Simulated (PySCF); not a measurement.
B(H)(Et)(vinyl) (C4H9B), SMILES C=CBCC. Heavy atoms are numbered as in [BH:1]([CH2:3][CH3:4])[CH:10]=[CH2:11]. Hydrogens are named by the atom that carries them.

The structure is a stationary point at PBE0-D3(BJ)/def2-SVP. This is a generated structure with no PubChem entry under its InChIKey; it may be hypothetical. One conformer was computed; it need not be the lowest.

Level of theory: PBE/def2-TZVP (PySCF).

Atomic charges (e), one atom of each kind:

```json
[
 {"atom": "B1 (BH)", "Löwdin": "-0.35", "meta-Löwdin": "0.06", "Mulliken": "0.02"},
 {"atom": "H on B1", "Löwdin": "0.08", "meta-Löwdin": "0.00", "Mulliken": "0.01"},
 {"atom": "C3 (CH2)", "Löwdin": "-0.26", "meta-Löwdin": "-0.30", "Mulliken": "-0.24"},
 {"atom": "C4 (CH3)", "Löwdin": "-0.32", "meta-Löwdin": "-0.34", "Mulliken": "-0.37"},
 {"atom": "H on C3", "Löwdin": "0.19", "meta-Löwdin": "0.14", "Mulliken": "0.12"},
 {"atom": "H on C4", "Löwdin": "0.12", "meta-Löwdin": "0.11", "Mulliken": "0.12"},
 {"atom": "C10 (CH)", "Löwdin": "-0.14", "meta-Löwdin": "-0.19", "Mulliken": "-0.18"},
 {"atom": "C11 (CH2)", "Löwdin": "-0.14", "meta-Löwdin": "-0.19", "Mulliken": "-0.19"},
 {"atom": "H on C10", "Löwdin": "0.16", "meta-Löwdin": "0.12", "Mulliken": "0.10"},
 {"atom": "H on C11", "Löwdin": "0.12", "meta-Löwdin": "0.12", "Mulliken": "0.12"}
]
```

### Question
Give the Mayer and Wiberg (Löwdin basis) orders of the bonds. (Estimate from the structure and the level; the computed values follow.)

### Answer

```csv
bond,Mayer,Wiberg
B1–C3,1.08,1.31
C3–C4,0.99,1.29
B1–C10,1.09,1.29
C10–C11,1.83,2.08
```
